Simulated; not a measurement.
**Nudged elastic band run: C2H9BN2**

Input file:

```yaml
crystal:
  periodic: [false, false, false]
  atoms:
    - { symbol: C, position_ang: [-1.47296, 1.256605, 0.262793] }
    - { symbol: "N", position_ang: [-0.662261, 0.15204, 0.796599] }
    - { symbol: B, position_ang: [0.418125, -0.499624, 0.156518] }
    - { symbol: C, position_ang: [0.894307, -0.075518, -1.296673] }
    - { symbol: "N", position_ang: [1.07952, -1.545407, 0.830333] }
    - { symbol: H, position_ang: [-1.405622, 2.159232, 0.897916] }
    - { symbol: H, position_ang: [-2.54077, 0.980645, 0.183643] }
    - { symbol: H, position_ang: [-1.111231, 1.516619, -0.741075] }
    - { symbol: H, position_ang: [-0.960615, -0.137393, 1.74648] }
    - { symbol: H, position_ang: [1.218945, 0.972483, -1.326564] }
    - { symbol: H, position_ang: [0.088385, -0.180472, -2.034235] }
    - { symbol: H, position_ang: [1.73491, -0.687175, -1.643046] }
    - { symbol: H, position_ang: [0.83314, -1.881411, 1.775137] }
    - { symbol: H, position_ang: [1.873128, -2.059925, 0.420875] }
basis:
  gaussian: { orbitals: STO-3G }
hamiltonian:
  xc: pbe0
  dispersion: d4
neb:
  order_check: false
  images: 7
  f_tol: 0.05
  max_iterations: 60
  final_atoms:
    - { symbol: C, position_ang: [-1.56076496, 0.84709737, 1.08075488] }
    - { symbol: "N", position_ang: [-0.64498008, 0.67298815, -0.05792603] }
    - { symbol: B, position_ang: [0.405563, -0.26227457, -0.21250367] }
    - { symbol: C, position_ang: [1.24624656, -0.23590527, -1.56069249] }
    - { symbol: "N", position_ang: [0.71589839, -1.20384334, 0.78488112] }
    - { symbol: H, position_ang: [-2.61665957, 0.71505863, 0.78078064] }
    - { symbol: H, position_ang: [-1.4641148, 1.84983151, 1.5367264] }
    - { symbol: H, position_ang: [-1.33609749, 0.10192071, 1.85631075] }
    - { symbol: H, position_ang: [-0.82981812, 1.34737436, -0.82126894] }
    - { symbol: H, position_ang: [1.68102297, 0.75456783, -1.7449394] }
    - { symbol: H, position_ang: [0.61689955, -0.47158071, -2.42847318] }
    - { symbol: H, position_ang: [2.06969548, -0.95830632, -1.54960551] }
    - { symbol: H, position_ang: [0.22543464, -1.29768692, 1.68763779] }
    - { symbol: H, position_ang: [1.47867544, -1.88854241, 0.67701863] }
  initial_path:
    images:
      - { positions_ang: [[-1.47296, 1.256605, 0.262793], [-0.662261, 0.15204, 0.796599], [0.418125, -0.499624, 0.156518], [0.894307, -0.075518, -1.296673], [1.07952, -1.545407, 0.830333], [-1.405622, 2.159232, 0.897916], [-2.54077, 0.980645, 0.183643], [-1.111231, 1.516619, -0.741075], [-0.960615, -0.137393, 1.74648], [1.218945, 0.972483, -1.326564], [0.088385, -0.180472, -2.034235], [1.73491, -0.687175, -1.643046], [0.83314, -1.881411, 1.775137], [1.873128, -2.059925, 0.420875]] }
      - { positions_ang: [[-1.44631638, 1.16653044, 0.46241979], [-0.7710957, 0.24095033, 0.52900858], [0.34988582, -0.46595988, 0.05223659], [0.96883119, -0.1348886, -1.35348706], [0.94323927, -1.44946133, 0.86847825], [-1.64565815, 1.99917114, 0.94225309], [-2.05619527, 1.11301048, 0.51637839], [-1.23981222, 1.13585023, -0.13541619], [-0.9434095, 0.2506146, 1.09880963], [1.28577622, 0.9004879, -1.41908872], [0.20677889, -0.31811314, -2.1199001], [1.80491096, -0.76380516, -1.56057448], [0.76557861, -1.95089921, 1.50100244], [1.76448726, -1.75278881, 0.6465808]] }
      - { positions_ang: [[-1.41967275, 1.07645589, 0.66204658], [-0.87993041, 0.32986065, 0.26141816], [0.28164664, -0.43229575, -0.05204483], [1.04335538, -0.1942592, -1.41030113], [0.80695853, -1.35351565, 0.90662349], [-1.88569431, 1.83911028, 0.98659019], [-1.57162054, 1.24537595, 0.84911377], [-1.36839343, 0.75508146, 0.47024262], [-0.926204, 0.6386222, 0.45113925], [1.35260744, 0.82849281, -1.51161344], [0.32517279, -0.45575427, -2.20556519], [1.87491192, -0.84043533, -1.47810297], [0.69801722, -2.02038741, 1.22686789], [1.65584651, -1.44565263, 0.8722866]] }
      - { positions_ang: [[-1.39302913, 0.98638133, 0.86167337], [-0.98876511, 0.41877098, -0.00617226], [0.21340746, -0.39863163, -0.15632624], [1.11787958, -0.2536298, -1.46711519], [0.6706778, -1.25756998, 0.94476874], [-2.12573046, 1.67904942, 1.03092728], [-1.0870458, 1.37774143, 1.18184916], [-1.49697465, 0.37431269, 1.07590143], [-0.9089985, 1.0266298, -0.19653112], [1.41943866, 0.75649771, -1.60413816], [0.44356668, -0.59339541, -2.29123029], [1.94491287, -0.91706549, -1.39563145], [0.63045584, -2.08987562, 0.95273333], [1.54720577, -1.13851644, 1.0979924]] }
      - { positions_ang: [[-1.36638551, 0.89630677, 1.06130016], [-1.09759981, 0.50768131, -0.27376268], [0.14516828, -0.3649675, -0.26060765], [1.19240377, -0.31300039, -1.52392926], [0.53439707, -1.16162431, 0.98291399], [-2.36576661, 1.51898857, 1.07526437], [-0.60247107, 1.5101069, 1.51458454], [-1.62555587, -0.00645608, 1.68156024], [-0.891793, 1.4146374, -0.8442015], [1.48626988, 0.68450261, -1.69666287], [0.56196057, -0.73103655, -2.37689539], [2.01491383, -0.99369565, -1.31315993], [0.56289445, -2.15936383, 0.67859877], [1.43856502, -0.83138025, 1.3236982]] }
      - { positions_ang: [[-1.41498037, 0.88400442, 1.06616384], [-0.98444488, 0.54900802, -0.21980352], [0.21026696, -0.33929427, -0.24858165], [1.20586447, -0.29372661, -1.53312007], [0.5797724, -1.17217906, 0.93340577], [-2.42848985, 1.31800608, 1.00164344], [-0.817882, 1.59503805, 1.52012001], [-1.55319127, 0.02063812, 1.72524787], [-0.87629928, 1.39782164, -0.83846836], [1.53495816, 0.70201892, -1.70873201], [0.57569532, -0.66617259, -2.38978983], [2.02860924, -0.98484832, -1.37227133], [0.47852949, -1.9439446, 0.93085853], [1.44859263, -1.09567079, 1.16202831]] }
      - { positions_ang: [[-1.46357523, 0.87170207, 1.07102752], [-0.87128995, 0.59033473, -0.16584435], [0.27536564, -0.31362104, -0.23655566], [1.21932517, -0.27445283, -1.54231087], [0.62514773, -1.18273382, 0.88389755], [-2.49121309, 1.1170236, 0.9280225], [-1.03329294, 1.6799692, 1.52565547], [-1.48082668, 0.04773231, 1.7689355], [-0.86080556, 1.38100588, -0.83273522], [1.58364643, 0.71953522, -1.72080114], [0.58943006, -0.60130863, -2.40268428], [2.04230466, -0.97600099, -1.43138272], [0.39416454, -1.72852538, 1.18311828], [1.45862023, -1.35996133, 1.00035842]] }
      - { positions_ang: [[-1.5121701, 0.85939972, 1.0758912], [-0.75813501, 0.63166144, -0.11188519], [0.34046432, -0.28794781, -0.22452966], [1.23278586, -0.25517905, -1.55150168], [0.67052306, -1.19328858, 0.83438933], [-2.55393633, 0.91604111, 0.85440157], [-1.24870387, 1.76490036, 1.53119093], [-1.40846209, 0.07482651, 1.81262313], [-0.84531184, 1.36419012, -0.82700208], [1.6323347, 0.73705152, -1.73287027], [0.6031648, -0.53644467, -2.41557873], [2.05600007, -0.96715366, -1.49049411], [0.30979959, -1.51310615, 1.43537804], [1.46864784, -1.62425187, 0.83868853]] }
      - { positions_ang: [[-1.56076496, 0.84709737, 1.08075488], [-0.64498008, 0.67298815, -0.05792603], [0.405563, -0.26227457, -0.21250367], [1.24624656, -0.23590527, -1.56069249], [0.71589839, -1.20384334, 0.78488112], [-2.61665957, 0.71505863, 0.78078064], [-1.4641148, 1.84983151, 1.5367264], [-1.33609749, 0.10192071, 1.85631075], [-0.82981812, 1.34737436, -0.82126894], [1.68102297, 0.75456783, -1.7449394], [0.61689955, -0.47158071, -2.42847318], [2.06969548, -0.95830632, -1.54960551], [0.22543464, -1.29768692, 1.68763779], [1.47867544, -1.88854241, 0.67701863]] }
```

Launched with:

```bash
$ dft run input.yaml --threads 1 --pin off --max-ram 2048MiB --backend cpu --events-out ev --progress --plain --runs-dir out
```

Output, in part (warnings, iteration lines):

```
NEB end point (image 0): max|allowed force component| = 9.254e-3 eV/Å (the criterion of neb.relax_end_points is 1.000e-2)
NEB end point (image 8): max|allowed force component| = 3.414e-3 eV/Å (the criterion of neb.relax_end_points is 1.000e-2)
NEB iter   1: max|band force component| = 4.556e3 eV/Å  barrier→ = 296.1128 eV  barrier← = 296.1060 eV  Δτ_max = 0.2000 Å  (188 SCF iters)
NEB iter   2: max|band force component| = 3.694e2 eV/Å  barrier→ = 210.9672 eV  barrier← = 210.9603 eV  Δτ_max = 0.2000 Å  (194 SCF iters)
NEB iter   3: max|band force component| = 1.703e2 eV/Å  barrier→ = 160.1569 eV  barrier← = 160.1501 eV  Δτ_max = 0.0999 Å  (175 SCF iters)
NEB iter   4: max|band force component| = 9.922e1 eV/Å  barrier→ = 103.6510 eV  barrier← = 103.6441 eV  Δτ_max = 0.1009 Å  (173 SCF iters)
NEB iter   5: max|band force component| = 6.645e1 eV/Å  barrier→ = 80.4655 eV  barrier← = 80.4587 eV  Δτ_max = 0.1028 Å  (179 SCF iters)
NEB iter   6: max|band force component| = 7.204e1 eV/Å  barrier→ = 76.4373 eV  barrier← = 76.4305 eV  Δτ_max = 0.0500 Å  (225 SCF iters)
NEB iter   7: max|band force component| = 5.378e1 eV/Å  barrier→ = 65.9948 eV  barrier← = 65.9879 eV  Δτ_max = 0.0504 Å  (206 SCF iters)
NEB iter   8: max|band force component| = 4.716e1 eV/Å  barrier→ = 55.4985 eV  barrier← = 55.4917 eV  Δτ_max = 0.1010 Å  (200 SCF iters)
NEB iter   9: max|band force component| = 3.514e1 eV/Å  barrier→ = 40.9823 eV  barrier← = 40.9754 eV  Δτ_max = 0.2000 Å  (191 SCF iters)
NEB iter  10: max|band force component| = 1.742e1 eV/Å  barrier→ = 24.9345 eV  barrier← = 24.9276 eV  Δτ_max = 0.2000 Å  (200 SCF iters)
NEB iter  11: max|band force component| = 9.769e0 eV/Å  barrier→ = 17.0550 eV  barrier← = 17.0482 eV  Δτ_max = 0.2000 Å  (211 SCF iters)
NEB iter  12: max|band force component| = 1.088e1 eV/Å  barrier→ = 13.1636 eV  barrier← = 13.1568 eV  Δτ_max = 0.1003 Å  (191 SCF iters)
NEB iter  13: max|band force component| = 7.037e0 eV/Å  barrier→ = 10.8968 eV  barrier← = 10.8900 eV  Δτ_max = 0.1004 Å  (180 SCF iters)
NEB iter  14: max|band force component| = 3.535e0 eV/Å  barrier→ = 9.4473 eV  barrier← = 9.4404 eV  Δτ_max = 0.1991 Å  (181 SCF iters)
NEB iter  15: max|band force component| = 5.235e0 eV/Å  barrier→ = 7.4932 eV  barrier← = 7.4864 eV  Δτ_max = 0.1001 Å  (185 SCF iters)
NEB iter  16: max|band force component| = 3.409e0 eV/Å  barrier→ = 6.7731 eV  barrier← = 6.7662 eV  Δτ_max = 0.1001 Å  (179 SCF iters)
NEB iter  17: max|band force component| = 1.786e0 eV/Å  barrier→ = 6.3076 eV  barrier← = 6.3008 eV  Δτ_max = 0.2000 Å  (177 SCF iters)
NEB iter  18: max|band force component| = 2.147e0 eV/Å  barrier→ = 5.6400 eV  barrier← = 5.6332 eV  Δτ_max = 0.1005 Å  (180 SCF iters)
NEB iter  19: max|band force component| = 1.626e0 eV/Å  barrier→ = 5.4650 eV  barrier← = 5.4581 eV  Δτ_max = 0.2000 Å  (174 SCF iters)
NEB iter  20: max|band force component| = 1.377e0 eV/Å  barrier→ = 5.3974 eV  barrier← = 5.3906 eV  Δτ_max = 0.2000 Å  (179 SCF iters)
NEB iter  21: max|band force component| = 4.322e0 eV/Å  barrier→ = 5.7967 eV  barrier← = 5.7899 eV  Δτ_max = 0.1017 Å  (181 SCF iters)
NEB iter  22: max|band force component| = 1.757e0 eV/Å  barrier→ = 6.0189 eV  barrier← = 6.0121 eV  Δτ_max = 0.2000 Å  (181 SCF iters)
NEB iter  23: max|band force component| = 2.224e0 eV/Å  barrier→ = 6.5745 eV  barrier← = 6.5677 eV  Δτ_max = 0.1989 Å  (194 SCF iters)
NEB iter  24: max|band force component| = 2.688e0 eV/Å  barrier→ = 6.2387 eV  barrier← = 6.2318 eV  Δτ_max = 0.0998 Å  (191 SCF iters)
NEB iter  25: max|band force component| = 3.095e0 eV/Å  barrier→ = 6.0118 eV  barrier← = 6.0050 eV  Δτ_max = 0.1002 Å  (176 SCF iters)
NEB iter  26: max|band force component| = 3.128e0 eV/Å  barrier→ = 5.7223 eV  barrier← = 5.7154 eV  Δτ_max = 0.2000 Å  (173 SCF iters)
NEB iter  27: max|band force component| = 3.268e0 eV/Å  barrier→ = 6.9246 eV  barrier← = 6.9177 eV  Δτ_max = 0.2000 Å  (193 SCF iters)
NEB iter  28: max|band force component| = 1.895e0 eV/Å  barrier→ = 8.0912 eV  barrier← = 8.0843 eV  Δτ_max = 0.2000 Å  (200 SCF iters)
NEB iter  29: max|band force component| = 2.858e0 eV/Å  barrier→ = 9.1699 eV  barrier← = 9.1631 eV  Δτ_max = 0.2000 Å  (200 SCF iters)
NEB iter  30: max|band force component| = 3.526e0 eV/Å  barrier→ = 10.3948 eV  barrier← = 10.3879 eV  Δτ_max = 0.2000 Å  (193 SCF iters)
NEB iter  31: max|band force component| = 3.353e0 eV/Å  barrier→ = 10.7816 eV  barrier← = 10.7747 eV  Δτ_max = 0.2000 Å  (197 SCF iters)
NEB iter  32: max|band force component| = 3.307e0 eV/Å  barrier→ = 10.6873 eV  barrier← = 10.6805 eV  Δτ_max = 0.1968 Å  (188 SCF iters)
NEB iter  33: max|band force component| = 3.414e0 eV/Å  barrier→ = 10.3746 eV  barrier← = 10.3678 eV  Δτ_max = 0.2000 Å  (189 SCF iters)
NEB iter  34: max|band force component| = 3.389e0 eV/Å  barrier→ = 10.1652 eV  barrier← = 10.1584 eV  Δτ_max = 0.2000 Å  (193 SCF iters)
NEB iter  35: max|band force component| = 2.420e0 eV/Å  barrier→ = 10.1596 eV  barrier← = 10.1528 eV  Δτ_max = 0.2000 Å  (191 SCF iters)
NEB iter  36: max|band force component| = 1.691e0 eV/Å  barrier→ = 10.6919 eV  barrier← = 10.6850 eV  Δτ_max = 0.1974 Å  (183 SCF iters)
NEB iter  37: max|band force component| = 2.668e0 eV/Å  barrier→ = 11.3707 eV  barrier← = 11.3639 eV  Δτ_max = 0.1026 Å  (185 SCF iters)
NEB iter  38: max|band force component| = 1.899e0 eV/Å  barrier→ = 11.3971 eV  barrier← = 11.3903 eV  Δτ_max = 0.2000 Å  (187 SCF iters)
NEB iter  39: max|band force component| = 1.904e0 eV/Å  barrier→ = 10.5092 eV  barrier← = 10.5024 eV  Δτ_max = 0.2000 Å  (192 SCF iters)
NEB iter  40: max|band force component| = 1.942e0 eV/Å  barrier→ = 9.9313 eV  barrier← = 9.9245 eV  Δτ_max = 0.2000 Å  (194 SCF iters)
NEB iter  41: max|band force component| = 1.945e0 eV/Å  barrier→ = 9.4486 eV  barrier← = 9.4418 eV  Δτ_max = 0.1014 Å  (212 SCF iters)
NEB iter  42: max|band force component| = 1.521e0 eV/Å  barrier→ = 9.2015 eV  barrier← = 9.1946 eV  Δτ_max = 0.1013 Å  (199 SCF iters)
NEB iter  43: max|band force component| = 1.181e0 eV/Å  barrier→ = 9.0332 eV  barrier← = 9.0264 eV  Δτ_max = 0.2000 Å  (201 SCF iters)
NEB iter  44: max|band force component| = 1.370e0 eV/Å  barrier→ = 9.0217 eV  barrier← = 9.0148 eV  Δτ_max = 0.2000 Å  (187 SCF iters)
NEB iter  45: max|band force component| = 1.655e0 eV/Å  barrier→ = 9.0236 eV  barrier← = 9.0167 eV  Δτ_max = 0.2000 Å  (188 SCF iters)
NEB iter  46: max|band force component| = 1.820e0 eV/Å  barrier→ = 9.2758 eV  barrier← = 9.2690 eV  Δτ_max = 0.2000 Å  (192 SCF iters)
NEB iter  47: max|band force component| = 1.908e0 eV/Å  barrier→ = 9.5343 eV  barrier← = 9.5274 eV  Δτ_max = 0.2000 Å  (193 SCF iters)
NEB iter  48: max|band force component| = 2.312e0 eV/Å  barrier→ = 10.0758 eV  barrier← = 10.0690 eV  Δτ_max = 0.1992 Å  (197 SCF iters)
NEB iter  49: max|band force component| = 2.661e0 eV/Å  barrier→ = 11.2978 eV  barrier← = 11.2910 eV  Δτ_max = 0.1997 Å  (209 SCF iters)
NEB iter  50: max|band force component| = 3.600e0 eV/Å  barrier→ = 13.3371 eV  barrier← = 13.3303 eV  Δτ_max = 0.2000 Å  (206 SCF iters)
NEB iter  51: max|band force component| = 3.547e0 eV/Å  barrier→ = 14.6085 eV  barrier← = 14.6017 eV  Δτ_max = 0.2000 Å  (216 SCF iters)
NEB iter  52: max|band force component| = 3.627e0 eV/Å  barrier→ = 17.1891 eV  barrier← = 17.1823 eV  Δτ_max = 0.2000 Å  (213 SCF iters)
NEB iter  53: max|band force component| = 6.162e0 eV/Å  barrier→ = 18.5723 eV  barrier← = 18.5655 eV  Δτ_max = 0.1013 Å  (210 SCF iters)
NEB iter  54: max|band force component| = 5.577e0 eV/Å  barrier→ = 17.3555 eV  barrier← = 17.3486 eV  Δτ_max = 0.1022 Å  (201 SCF iters)
NEB iter  55: max|band force component| = 4.822e0 eV/Å  barrier→ = 15.7650 eV  barrier← = 15.7582 eV  Δτ_max = 0.2000 Å  (189 SCF iters)
NEB iter  56: max|band force component| = 4.623e0 eV/Å  barrier→ = 14.0764 eV  barrier← = 14.0695 eV  Δτ_max = 0.2000 Å  (204 SCF iters)
NEB iter  57: max|band force component| = 2.107e0 eV/Å  barrier→ = 13.1921 eV  barrier← = 13.1853 eV  Δτ_max = 0.2000 Å  (200 SCF iters)
NEB iter  58: max|band force component| = 2.282e0 eV/Å  barrier→ = 12.7681 eV  barrier← = 12.7613 eV  Δτ_max = 0.2000 Å  (203 SCF iters)
NEB iter  59: max|band force component| = 2.432e0 eV/Å  barrier→ = 12.5127 eV  barrier← = 12.5059 eV  Δτ_max = 0.1010 Å  (206 SCF iters)
NEB iter  60: max|band force component| = 1.539e0 eV/Å  barrier→ = 12.3371 eV  barrier← = 12.3303 eV  Δτ_max = 0.1009 Å  (193 SCF iters)
Error: NEB band did not converge after 60 iterations: max|band force component| = 1.54e0 eV/Å (threshold 5.0e-2); raise `neb.max_iterations` in a new run, which can start from the last band evaluated (`neb.initial_path`, with `crystal.atoms` and `neb.final_atoms` set to its first and last images), …
```

It did not converge within its limit. The band didn't meet its force threshold, so its energies are provisional: the largest band force was still 1.54 eV/Å, and over the last iterations the top moved between 12.34 and 12.77 eV. Neighbouring images lie up to 3.6 Å apart, so the band is torn or far too coarse. Limits of this set-up: minimal basis.

Final band (atoms are numbered from 1 in the order of the input):

```
image  path coordinate (Å)  energy (eV)  angle N2–B3–N5 (°)
    0                 0.00         0.00                 119
    1                 3.61         3.84                 121
    2                 7.20         3.50                  66
    3                10.79         2.37                 175
    4                14.38        12.34                 167
    5                17.95         8.40                 124
    6                21.51         7.29                 121
    7                25.07         0.91                 117
    8                28.62         0.01                 122
```

Time of the run: 12 min on 1 thread of AMD EPYC 7R43 64-Core Processor (Zen 3) (shared host), peak memory 0.12 GiB.
